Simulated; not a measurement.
Results of a calculation; reference values are marked as such.
Neutral tennessine, 117 electrons, occupied as [Rn] 5f14 6d10 7s2 7p5 (a chosen configuration; the ground configuration is not known).

Code: a radial shooting solver on a logarithmic mesh with Libxc functionals. Model: Dirac Kohn-Sham, PBE, spin-unpolarised, spherical densities, finite nucleus; open shells are shared between the two j in proportion to 2j + 1; Fermi nuclear charge, rms radius 6.13 fm (estimated from 0.836 A^(1/3) + 0.57 fm).

Energy parts (eV):
total: -1456534.10
kinetic: 2198579.90
electron-nucleus: -4143455.45
Hartree: 509323.30
exchange-correlation: -20981.85

Orbitals (lengths in bohr, moments of r in powers of bohr; <r^-3> diverges for s and p1/2):
orbital,occ.,eigenvalue (eV),<r^-3>,<r^4>,<1/r>,<r^2>,small-component weight
1s1/2,2,-216200.6,-,4.665e-08,209.5,0.0001198,2.31e-01
2s1/2,2,-44940.40,-,5.387e-06,57.21,0.001683,5.77e-02
2p1/2,2,-44032.46,-,2.684e-06,58.86,0.001050,5.89e-02
2p3/2,4,-30006.07,88080,9.592e-06,30.32,0.002197,4.27e-02
3s1/2,2,-12177.26,-,0.0001971,19.72,0.01127,2.03e-02
3p1/2,2,-11683.72,-,0.0001551,20.00,0.009707,2.06e-02
3p3/2,4,-8265.450,24490,0.0003868,12.43,0.01569,1.57e-02
3d3/2,4,-7444.469,4451,0.0002301,12.33,0.01142,1.56e-02
3d5/2,6,-6896.724,2836,0.0002867,11.33,0.01291,1.47e-02
4s1/2,2,-3566.165,-,0.003684,8.308,0.05069,8.03e-03
4p1/2,2,-3312.792,-,0.003475,8.304,0.04864,8.00e-03
4p3/2,4,-2324.264,7337,0.007554,5.746,0.07235,6.14e-03
4d3/2,4,-1920.623,1316,0.007029,5.579,0.06809,5.90e-03
4d5/2,6,-1769.578,805.4,0.008393,5.218,0.07464,5.54e-03
4f5/2,6,-1241.894,222.3,0.006616,5.011,0.06289,5.17e-03
4f7/2,8,-1196.811,199.3,0.007181,4.877,0.06572,5.02e-03
5s1/2,2,-974.6160,-,0.05160,3.841,0.1930,3.12e-03
5p1/2,2,-856.8651,-,0.05491,3.762,0.1977,3.03e-03
5p3/2,4,-564.6000,2166,0.1167,2.774,0.2887,2.26e-03
5d3/2,4,-390.6396,356.8,0.1475,2.577,0.3190,2.01e-03
5d5/2,6,-350.7371,213.7,0.1768,2.428,0.3492,1.87e-03
5f5/2,6,-142.4675,46.51,0.3147,2.092,0.4436,1.45e-03
5f7/2,8,-133.3226,41.05,0.3455,2.037,0.4644,1.39e-03
6s1/2,2,-202.9549,-,0.7945,1.750,0.7576,1.01e-03
6p1/2,2,-157.2830,-,0.9934,1.650,0.8402,9.13e-04
6p3/2,4,-88.9644,477.6,2.424,1.229,1.305,6.06e-04
6d3/2,4,-34.0665,57.70,5.834,0.9991,1.942,4.11e-04
6d5/2,6,-27.8243,32.74,7.685,0.9300,2.213,3.63e-04
7s1/2,2,-23.9362,-,23.33,0.6986,3.980,2.04e-04
7p1/2,1.66667,-12.5050,-,47.81,0.5909,5.519,1.46e-04
7p3/2,3.33333,-4.7793,43.36,218.9,0.4006,11.41,6.66e-05

The highest occupied level is 7p3/2 at -4.779 eV. Summed over all electrons, <r^2> = 98.67 bohr^2, which gives a Langevin (diamagnetic) susceptibility term of -78.2 x 10^-6 cm^3/mol. The density falls to 0.001 e/bohr^3 at r = 4.91 bohr.

The run behind this needed 0.19 s (wall time) on one thread (processor not recorded).
